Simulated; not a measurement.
Reactions of `N[CH2][GeH]([F])[SH]`.

Calculated with an electronic-structure code (gas phase, PBE0-D4/def2-TZVP geometries, no zero-point term in ΔE). CCSD(T)/CBS adds triple-zeta CCSD(T) − MP2 to the extrapolated MP2 energy (def2 sets, frozen cores). This one scheme is used for every species. Functionals use def2-TZVPP. For Ge outer-core shells are correlated without core-valence functions, which leaves a few kJ/mol of doubt a bond. Scalar relativity is left out up to krypton. Each species was taken in one conformer, which may not be the lowest.

```csv
reaction,MP2/CBS(def2) (eV),PBE-D4 (eV),CCSD(T)/CBS(def2) (eV)
`N[CH2][GeH]([F])[SH]` + `O[SiH3]` → `NCO[SiH3]` + `[F][GeH2][SH]`,0.55,0.39,0.48
`N[CH2][GeH]([F])[SH]` + CH₄ → `[CH3][GeH]([F])[SH]` + CH₃NH₂,-0.06,-0.03,-0.07
`N[CH2][GeH]([F])[SH]` + `PS` → `NCSP` + `[F][GeH2][SH]`,0.17,0.08,0.19
`N[CH2][GeH]([F])[SH]` + H₂ → `[CH3][GeH]([F])[SH]` + NH₃,-1.22,-1.14,-1.23
```

Largest T1 diagnostic: 0.012, for `PS`.

Wall-clock times of runs on species here: PBE0-D4/def2-TZVP vibrational analysis (10 runs), 0.15 s to 3.3 min each. They ran on 2 to 4 threads of various AMD EPYC, Arm Neoverse and Intel Xeon processors (where recorded). Some shared hosts; development build.
